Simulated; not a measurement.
Consider the ligand exchange at a B–S bond: `COB(F)S` + NH₃ → `COB(N)F` + H₂S.

Computed with an electronic-structure code on PBE0-D4/def2-TZVP structures; ΔE is electronic, products minus reactants. CCSD(T)/CBS is extrapolated from def2-TZVPP and def2-QZVPP, frozen cores. Functionals use def2-TZVPP. One conformer a species, not always the lowest.

```json
{"level": "r2SCAN", "ΔE (kJ/mol)": "-39.0"}
{"level": "PBE0", "ΔE (kJ/mol)": "-39.7"}
{"level": "CCSD/def2-QZVPP", "ΔE (kJ/mol)": "-45.0"}
{"level": "HF/CBS(def2)", "ΔE (kJ/mol)": "-56.4"}
```

(1) What does CCSD(T)/CBS give? (Best estimate.)

Largest T1 diagnostic among the species: 0.012.

Results:

(1) The calculation gave: -40.8 kJ/mol. The listed levels differ from it by 1.8, 1.1, -4.2, -15.6 kJ/mol.

From PBE to PBE0 (25 % exact exchange), in def2-TZVPP and without D4, ΔE moves by −4.9 kJ/mol. In def2-TZVPP, CCSD(T) changes the Hartree–Fock value by +14.8 kJ/mol (the triples alone add +3.8 kJ/mol) and MP2 changes it by +17.5 kJ/mol.

CCSD(T)/CBS has its own doubt, a few kJ/mol and more with outer-core shells, so smaller differences from it don't rank the levels.

Wall-clock times of runs on species here (3 to 10 atoms): PBE0-D4/def2-TZVPP single point (4 runs), 0.25 to 4.3 s each on 2 threads; CCSD(T)/def2-QZVPP single point (4 runs), 8 to 24 s each on 2 threads, plus one NVIDIA H100 GPU for 2 of the runs. The processor was AMD EPYC 7R13 (where recorded). Some hosts and some GPUs were shared, and the program was a development build.
